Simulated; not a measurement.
Isolated molecules relaxed with PBE0-D4/def2-TZVP; ΔE leaves out vibrations. CCSD(T)/CBS is the MP2 limit (def2-TZVPP, def2-QZVPP) plus CCSD(T) − MP2 in def2-TZVPP, frozen cores. This one scheme is used for every species. DFT in def2-TZVPP. B3LYP here is the variant with VWN-RPA as its local correlation; programs differ in this. Each species was taken in one conformer, which may not be the lowest.

`C=C(S)[SiH2]Cl` + H₂ → `C=C([SiH3])S` + HCl  (hydrogenolysis of the Si–Cl bond)

Q: Is it downhill or uphill in electronic energy at CCSD(T)/CBS, and by how much? (An estimate is asked.)

A: Computed: Uphill: ΔE = +0.82 eV.

Q: What do these levels give: PBE-D4, ωB97M-V, PBE0, B3LYP, MP2/def2-TZVPP, MP2/def2-QZVPP? (An estimate is asked.)

A: Computed: PBE-D4 0.81, ωB97M-V 0.82, PBE0 0.75, B3LYP 0.72, MP2/def2-TZVPP 0.87, MP2/def2-QZVPP 0.91 eV.

Largest T1 diagnostic among the species: 0.012.

The D4 term adds +0.09 eV with B3LYP and +0.05 eV with PBE0; it sums over pairs of atoms, weighted by their polarisabilities, and B3LYP, whose exchange is more repulsive, gets the larger term. In def2-TZVPP, CCSD(T) changes the Hartree–Fock value by +0.09 eV (the triples alone add +0.04 eV) and MP2 changes it by +0.20 eV.

Wall-clock times of runs on species here (2 to 10 atoms): CCSD(T)/def2-QZVPP single point (2 runs), 0.15 to 0.95 s each on 2 threads; CCSD(T)/def2-TZVPP single point (4 runs), 0.1 s to 2.5 min each on 2 to 4 threads. They ran on Arm Neoverse V1 or Arm Neoverse V2 (where recorded). Some hosts were shared, and the program was a development build.
